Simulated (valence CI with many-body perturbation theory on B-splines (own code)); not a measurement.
# Questions on Mt102+

Level of theory: valence CI with perturbative core correlation (CI+MBPT): five valence electrons over a frozen Dirac-Fock core [He], radial functions for each j: 11 s, 11 p, 10 d, 8 f, 5 g, 2 h, with the one-electron correlation potential Σ1 (screened to all orders), the two-electron term Σ2, the three-electron term Σ3, Breit, model QED; selected single and double excitations, second order for the rest, scaled by the run's own slope (own B-spline code, finite nucleus).

No measured spectrum was set against this ion. As an estimate, large intervals hold to a few tenths of a per cent, small ones and those within an open d or f shell to about a per cent. Among the levels kept, up to 4900 cm⁻¹ of a level comes from second order outside the variational space, and about a tenth of that is noise between levels of different J, which matters for small intervals.

Levels are named by their leading jj configuration (3d3/2^4 stands for four electrons in 3d with j = 3/2), which in mixed levels can hold well under half, so a name can repeat and another be missing.

Rates and lifetimes use the calculated energies. Strong lines usually hold to 10 to 20 %, long lifetimes can be off by a factor of two.

**Question.** What is the ground level?

**Answer.** (2s^2 2p1/2^2 2p3/2) J=3/2, composition 50 % 2s²2p³ ²P° + 28 % 2s²2p³ ²D° + 23 % 2s²2p³ ⁴S°, g = 1.256.

**Question.** How well does LS coupling describe the low levels?

**Answer.** Among the lowest 20 levels the leading LS term, summed over configurations, holds 61 % on average. For single configurations the figures are 61 % in LS and 100 % in jj coupling. Terms mix most in the J = 3/2 level at 21225 eV, where the leading one holds 37 %.

**Question.** Where does the other parity begin?

**Answer.** At (2s 2p1/2^2 2p3/2^2) J=5/2, 10178 eV.

**Question.** Among levels below 35233 eV, which E1 lines absorb most strongly from the ground level?

**Answer.** to (2s^2 2p1/2^2 3d5/2) J=5/2 at 0.05648 nm, f = 0.528; to (2s^2 2p1/2 2p3/2 3d3/2) J=5/2 at 0.03998 nm, f = 0.387; to (2s 2p1/2^2 2p3/2^2) J=3/2 at 0.1195 nm, f = 0.288.

**Question.** What is the ionisation energy?

**Answer.** 38299 eV; NIST lists 38300 ± 500 eV (theoretical).

Time and hardware: a run of the calculation behind this needed 88 s of wall time on one thread of Arm Neoverse V1. The host was shared, so the time is rough.
